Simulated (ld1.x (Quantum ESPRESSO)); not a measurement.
# Building the TM potential for U (PBE, scalar-relativistic).

The input file (ld1.x (Quantum ESPRESSO) 7.5):

```
&input
   title='U', zed=92., rel=1, dft='PBE', iswitch=3,
   config='[Rn] 5f3 6d1 7s1.75 7p0.25',
   nld=4, rlderiv=3.40, eminld=-6.0, emaxld=5.0, deld=0.02
 /
 &inputp
   pseudotype=2, tm=.true., lloc=-1, rcloc=2.25,
   nlcc=.true.,
   file_pseudopw='U.UPF', file_wfcaegen='ae.wfc', file_wfcncgen='nc.wfc', file_beta='beta', file_chi='chi'
 /
4
6S  1  0   2.00   0.00  2.25  2.25  0.0
6P  2  1   6.00   0.00  2.45  2.45  0.0
6D  3  2   1.00   0.00  3.15  3.15  0.0
5F  4  3   3.00   0.00  1.45  1.45  0.0
 &test
   configts(1)='5f3 6s2 6p6 6d1 7s1.75 7p0.25'
 /
```

Command:

```bash
ld1.x < U.in > U.out
```

Output (shortened: banner, matrices, multipoles, cross overlaps and the repeated all-electron block are left out):

```
Program LD1 v.7.5
     --------------------------- All-electron run ----------------------------

     U
     scalar relativistic calculation

     atomic number is 92.00
     dft =PBE   lsd =0 sic =0 latt =0  beta=0.20 tr2=1.0E-14
     Exchange-correlation= PBE
                           (   1   4   3   4   0   0   0)
     mesh =1291 r(mesh) =  99.80432 a.u. xmin = -7.00 dx = 0.01250
     1 Ry =  13.60569312 eV, c = 137.03599908

     n l     nl                  e(Ry)          e(Ha)          e(eV)
     1 0     1S 1( 2.00)     -8534.0188     -4267.0094   -116111.2404
     2 0     2S 1( 2.00)     -1595.6502      -797.8251    -21709.9273
     2 1     2P 1( 6.00)     -1324.6614      -662.3307    -18022.9360
     3 0     3S 1( 2.00)      -402.8920      -201.4460     -5481.6244
     3 1     3P 1( 6.00)      -327.7092      -163.8546     -4458.7108
     4 0     4S 1( 2.00)      -102.6944       -51.3472     -1397.2291
     4 1     4P 1( 6.00)       -78.1502       -39.0751     -1063.2876
     3 2     3D 1(10.00)      -262.7347      -131.3674     -3574.6882
     5 0     5S 1( 2.00)       -22.8322       -11.4161      -310.6485
     5 1     5P 1( 6.00)       -15.2565        -7.6283      -207.5756
     4 2     4D 1(10.00)       -53.5257       -26.7628      -728.2540
     6 0     6S 1( 2.00)        -3.5445        -1.7722       -48.2251
     5 2     5D 1(10.00)        -7.3012        -3.6506       -99.3378
     4 3     4F 1(14.00)       -27.4252       -13.7126      -373.1390
     6 1     6P 1( 6.00)        -1.7348        -0.8674       -23.6027
     5 3     5F 1( 3.00)        -0.2719        -0.1359        -3.6992
     6 2     6D 1( 1.00)        -0.1917        -0.0958        -2.6079
     7 0     7S 1( 1.75)        -0.3280        -0.1640        -4.4621
     7 1     7P 1( 0.25)        -0.0976        -0.0488        -1.3277

     final scf error:  2.9E-15 reached in  36 iterations

     Etot =  -55958.073534 Ry,  -27979.036767 Ha, -761348.376263 eV

     Ekin =   65903.048613 Ry,   32951.524307 Ha,  896656.655303 eV
     Encl = -141737.836770 Ry,  -70868.918385 Ha,-1928441.511006 eV
     Eh   =   20820.382106 Ry,   10410.191053 Ha,  283275.729640 eV
     Exc  =    -943.667484 Ry,    -471.833742 Ha,  -12839.250200 eV

     normalization and overlap integrals

     s(1S/1S) =  1.000000  <r> =   0.0136  <r2> =    0.0003  r(max) =   0.0082
     s(2S/2S) =  1.000000  <r> =   0.0573  <r2> =    0.0039  r(max) =   0.0481
     s(2P/2P) =  1.000000  <r> =   0.0534  <r2> =    0.0035  r(max) =   0.0414
     s(3S/3S) =  1.000000  <r> =   0.1478  <r2> =    0.0250  r(max) =   0.1358
     s(3P/3P) =  1.000000  <r> =   0.1521  <r2> =    0.0269  r(max) =   0.1392
     s(4S/4S) =  1.000000  <r> =   0.3201  <r2> =    0.1156  r(max) =   0.3060
     s(4P/4P) =  1.000000  <r> =   0.3449  <r2> =    0.1350  r(max) =   0.3257
     s(3D/3D) =  1.000000  <r> =   0.1383  <r2> =    0.0224  r(max) =   0.1140
     s(5S/5S) =  1.000000  <r> =   0.6669  <r2> =    0.4969  r(max) =   0.6317
     s(5P/5P) =  1.000000  <r> =   0.7513  <r2> =    0.6332  r(max) =   0.7070
     s(4D/4D) =  1.000000  <r> =   0.3580  <r2> =    0.1474  r(max) =   0.3298
     s(6S/6S) =  1.000000  <r> =   1.4710  <r2> =    2.4164  r(max) =   1.3542
     s(5D/5D) =  1.000000  <r> =   0.8832  <r2> =    0.8857  r(max) =   0.8011
     s(4F/4F) =  1.000000  <r> =   0.3546  <r2> =    0.1472  r(max) =   0.2839
     s(6P/6P) =  1.000000  <r> =   1.8191  <r2> =    3.7259  r(max) =   1.6132
     s(5F/5F) =  1.000000  <r> =   1.4947  <r2> =    2.8348  r(max) =   1.0547
     s(6D/6D) =  1.000000  <r> =   3.2461  <r2> =   12.6606  r(max) =   2.4066
     s(7S/7S) =  1.000000  <r> =   4.0408  <r2> =   18.4655  r(max) =   3.4581
     s(7P/7P) =  1.000000  <r> =   6.0780  <r2> =   42.5275  r(max) =   4.9690

     ------------------------ End of All-electron run ------------------------

     --------------------- Generating NC pseudopotential ---------------------

      Generating local potential from pseudized AE potential:
      Matching radius rcloc =   2.2500

      Local pseudo, rcloc= 2.233 Estimated cut-off energy=     5.06 Ry

      Computing core charge for nlcc:

       r > 1.14 : true rho core
       r < 1.14 : rho core = a sin(br)/r    a=  20.86  b=   2.36

      Integrated core pseudo-charge :  14.97

      Wfc   6S  rcut= 2.233  Using Troullier-Martins method

      Wfc   6P  rcut= 2.468  Using Troullier-Martins method

      Wfc   6D  rcut= 3.168  Using Troullier-Martins method

      Wfc   5F  rcut= 1.460  Using Troullier-Martins method

     ------------------- End of pseudopotential generation -------------------

     Computing logarithmic derivative in   3.39390
     Computing logarithmic derivative in   3.39390
     Computing the partial wave expansion
     R is outside the sphere for l=    0 j= 0.00
     R is outside the sphere for l=    1 j= 0.00
     R is outside the sphere for l=    2 j= 0.00
     R is outside the sphere for l=    3 j= 0.00

     ---------------------- Testing the pseudopotential ----------------------

     U
     scalar relativistic calculation

     atomic number is 92.00   valence charge is 14.00
     dft =PBE   lsd =0 sic =0 latt =0  beta=0.20 tr2=1.0E-14
     mesh =1291 r(mesh) =  99.80432 xmin = -7.00 dx = 0.01250

     n l     nl             e AE (Ry)        e PS (Ry)    De AE-PS (Ry)
     4 3     5F   1( 3.00)       -0.27188       -0.27185       -0.00003
     1 0     6S   1( 2.00)       -3.54448       -3.54448       -0.00000
     2 1     6P   1( 6.00)       -1.73477       -1.73477        0.00000
     3 2     6D   1( 1.00)       -0.19168       -0.19168        0.00000
     2 0     7S   1( 1.75)       -0.32796       -0.34498        0.01703  !
     3 1     7P   1( 0.25)       -0.09758       -0.09978        0.00220

     eps = 2.6E-17  iter = 17

     Etot =  -55958.073534 Ry,  -27979.036767 Ha, -761348.376263 eV
     Etotps =  -129.422990 Ry,     -64.711495 Ha,   -1760.889489 eV

     Ekin =      47.509743 Ry,      23.754872 Ha,     646.402987 eV
     Encl =    -217.298490 Ry,    -108.649245 Ha,   -2956.496568 eV
     Ehrt =      87.664582 Ry,      43.832291 Ha,    1192.737399 eV
     Ecxc =     -41.654438 Ry,     -20.827219 Ha,    -566.737500 eV
     (Ecc =     -24.982623 Ry,     -12.491312 Ha,    -339.905906 eV)
     Epseu=      -5.644388 Ry,      -2.822194 Ha,     -76.795807 eV

     ---------------------- End of pseudopotential test ----------------------
```

ld1.x takes every shell without a wave as core, so the model core holds the 7p, 7s electrons as well and exchange and correlation see them twice. This cancels in the reference configuration, but the file is broken for other ones, and its errors say nothing about a proper core correction.

Generation and configuration tests took about 4.2 s on one core of a shared server CPU.

Transferability test of the new file with ld1.x, input:

```
&input
   title='U', zed=92., rel=1, dft='PBE', iswitch=2,
   config='[Rn] 5f3 6d1 7s1.75 7p0.25'
 /
 &test
   file_pseudo='U.UPF', nconf=8,
   configts(1)='5f3 6s2 6p6 6d1 7s1.75 7p0.25',
   configts(2)='5f3 6s2 6p6 6d1 7s2 7p0',
   configts(3)='5f3 6s2 6p6 6d1 7s1 7p0',
   configts(4)='5f3 6s2 6p6 6d1 7s0 7p0',
   configts(5)='5f2 6s2 6p6 6d2 7s2 7p0',
   configts(6)='5f3 6s2 6p6 6d1 7s0 7p1',
   configts(7)='5f3 6s2 6p5 6d1 7s2 7p0',
   configts(8)='5f2 6s2 6p6 6d2 7s1 7p0'
 /
```

```bash
ld1.x < U.test.in > U.test.out
```

Pseudopotential blocks of its output, shortened (energy terms left out):

```
     ---------------------- Testing the pseudopotential ----------------------

     n l     nl             e AE (Ry)        e PS (Ry)    De AE-PS (Ry)
     4 3     5F   1( 3.00)       -0.27188       -0.27185       -0.00003
     1 0     6S   1( 2.00)       -3.54448       -3.54448       -0.00000
     2 1     6P   1( 6.00)       -1.73477       -1.73477        0.00000
     3 2     6D   1( 1.00)       -0.19168       -0.19168        0.00000
     2 0     7S   1( 1.75)       -0.32796       -0.34498        0.01703  !
     3 1     7P   1( 0.25)       -0.09758       -0.09978        0.00220

     eps = 4.4E-17  iter = 17

     Etot =  -55958.073534 Ry,  -27979.036767 Ha, -761348.376262 eV
     Etotps =  -129.422990 Ry,     -64.711495 Ha,   -1760.889489 eV

     ---------------------- End of pseudopotential test ----------------------

          ---------------------- Testing the pseudopotential ----------------------

     n l     nl             e AE (Ry)        e PS (Ry)    De AE-PS (Ry)
     4 3     5F   1( 3.00)       -0.24562       -0.24424       -0.00137
     1 0     6S   1( 2.00)       -3.51754       -3.51637       -0.00117
     2 1     6P   1( 6.00)       -1.70801       -1.70745       -0.00056
     3 2     6D   1( 1.00)       -0.17091       -0.17052       -0.00038
     2 0     7S   1( 2.00)       -0.31116       -0.32710        0.01594  !
     3 1     7P   1( 0.00)       -0.08447       -0.08792        0.00345

     eps = 4.0E-15  iter = 17

     Etot =  -55958.130614 Ry,  -27979.065307 Ha, -761349.152876 eV
     Etotps =  -129.483541 Ry,     -64.741770 Ha,   -1761.713321 eV
     dEtot_ae =      -0.057080 Ry
     dEtot_ps =      -0.060551 Ry,   Delta E=       0.003470 Ry

     ---------------------- End of pseudopotential test ----------------------

          ---------------------- Testing the pseudopotential ----------------------

     n l     nl             e AE (Ry)        e PS (Ry)    De AE-PS (Ry)
     4 3     5F   1( 3.00)       -0.68921       -0.70965        0.02044  !
     1 0     6S   1( 2.00)       -3.96415       -3.98415        0.02000  !
     2 1     6P   1( 6.00)       -2.15432       -2.17149        0.01717  !
     3 2     6D   1( 1.00)       -0.57868       -0.59607        0.01739  !
     2 0     7S   1( 1.00)       -0.68279       -0.72545        0.04266  !
     3 1     7P   1( 0.00)       -0.39231       -0.41899        0.02668  !

     eps = 3.3E-15  iter = 12

     Etot =  -55957.637736 Ry,  -27978.818868 Ha, -761342.446930 eV
     Etotps =  -128.961780 Ry,     -64.480890 Ha,   -1754.614406 eV
     dEtot_ae =       0.435798 Ry
     dEtot_ps =       0.461210 Ry,   Delta E=      -0.025412 Ry

     ---------------------- End of pseudopotential test ----------------------

          ---------------------- Testing the pseudopotential ----------------------

     n l     nl             e AE (Ry)        e PS (Ry)    De AE-PS (Ry)
     4 3     5F   1( 3.00)       -1.20052       -1.24784        0.04732  !
     1 0     6S   1( 2.00)       -4.48032       -4.52569        0.04537  !
     2 1     6P   1( 6.00)       -2.66632       -2.70398        0.03766  !
     3 2     6D   1( 1.00)       -1.04224       -1.07927        0.03703  !
     2 0     7S   1( 0.00)       -1.09575       -1.16992        0.07417  !
     3 1     7P   1( 0.00)       -0.74369       -0.80097        0.05727  !

     eps = 5.4E-15  iter =  9

     Etot =  -55956.752231 Ry,  -27978.376116 Ha, -761330.399020 eV
     Etotps =  -128.017425 Ry,     -64.008713 Ha,   -1741.765801 eV
     dEtot_ae =       1.321303 Ry
     dEtot_ps =       1.405565 Ry,   Delta E=      -0.084262 Ry

     ---------------------- End of pseudopotential test ----------------------

          ---------------------- Testing the pseudopotential ----------------------

     n l     nl             e AE (Ry)        e PS (Ry)    De AE-PS (Ry)
     4 3     5F   1( 2.00)       -0.46624       -0.45410       -0.01214  !
     1 0     6S   1( 2.00)       -3.72122       -3.71731       -0.00391
     2 1     6P   1( 6.00)       -1.85970       -1.85056       -0.00914  !
     3 2     6D   1( 2.00)       -0.22801       -0.21890       -0.00910  !
     2 0     7S   1( 2.00)       -0.33744       -0.35905        0.02160  !
     3 1     7P   1( 0.00)       -0.08972       -0.09351        0.00379

     eps = 1.6E-15  iter = 15

     Etot =  -55957.972255 Ry,  -27978.986127 Ha, -761346.998284 eV
     Etotps =  -129.330521 Ry,     -64.665261 Ha,   -1759.631381 eV
     dEtot_ae =       0.101280 Ry
     dEtot_ps =       0.092469 Ry,   Delta E=       0.008810 Ry

     ---------------------- End of pseudopotential test ----------------------

          ---------------------- Testing the pseudopotential ----------------------

     n l     nl             e AE (Ry)        e PS (Ry)    De AE-PS (Ry)
     4 3     5F   1( 3.00)       -0.78577       -0.81376        0.02799  !
     1 0     6S   1( 2.00)       -4.06395       -4.09056        0.02661  !
     2 1     6P   1( 6.00)       -2.25156       -2.27167        0.02011  !
     3 2     6D   1( 1.00)       -0.65315       -0.67115        0.01801  !
     2 0     7S   1( 0.00)       -0.74108       -0.78645        0.04537  !
     3 1     7P   1( 1.00)       -0.44395       -0.46489        0.02094  !

     eps = 3.9E-15  iter =  9

     Etot =  -55957.343855 Ry,  -27978.671928 Ha, -761338.448471 eV
     Etotps =  -128.647690 Ry,     -64.323845 Ha,   -1750.340996 eV
     dEtot_ae =       0.729679 Ry
     dEtot_ps =       0.775300 Ry,   Delta E=      -0.045621 Ry

     ---------------------- End of pseudopotential test ----------------------

          ---------------------- Testing the pseudopotential ----------------------

     n l     nl             e AE (Ry)        e PS (Ry)    De AE-PS (Ry)
     4 3     5F   1( 3.00)       -0.94122       -0.93195       -0.00927  !
     1 0     6S   1( 2.00)       -4.21953       -4.21203       -0.00750  !
     2 1     6P   1( 5.00)       -2.37258       -2.37076       -0.00182
     3 2     6D   1( 1.00)       -0.71122       -0.71301        0.00180
     2 0     7S   1( 2.00)       -0.76981       -0.80147        0.03166  !
     3 1     7P   1( 0.00)       -0.44131       -0.45697        0.01565  !

     eps = 9.4E-15  iter = 17

     Etot =  -55956.102921 Ry,  -27978.051460 Ha, -761321.564695 eV
     Etotps =  -127.453694 Ry,     -63.726847 Ha,   -1734.095849 eV
     dEtot_ae =       1.970614 Ry
     dEtot_ps =       1.969296 Ry,   Delta E=       0.001318 Ry

     ---------------------- End of pseudopotential test ----------------------

          ---------------------- Testing the pseudopotential ----------------------

     n l     nl             e AE (Ry)        e PS (Ry)    De AE-PS (Ry)
     4 3     5F   1( 2.00)       -0.92198       -0.93628        0.01431  !
     1 0     6S   1( 2.00)       -4.17831       -4.19991        0.02160  !
     2 1     6P   1( 6.00)       -2.31644       -2.32750        0.01106  !
     3 2     6D   1( 2.00)       -0.65296       -0.66109        0.00813  !
     2 0     7S   1( 1.00)       -0.72292       -0.77337        0.05045  !
     3 1     7P   1( 0.00)       -0.41130       -0.43729        0.02599  !

     eps = 8.1E-15  iter = 17

     Etot =  -55957.445943 Ry,  -27978.722972 Ha, -761339.837453 eV
     Etotps =  -128.768840 Ry,     -64.384420 Ha,   -1751.989325 eV
     dEtot_ae =       0.627591 Ry
     dEtot_ps =       0.654150 Ry,   Delta E=      -0.026559 Ry

     ---------------------- End of pseudopotential test ----------------------
```
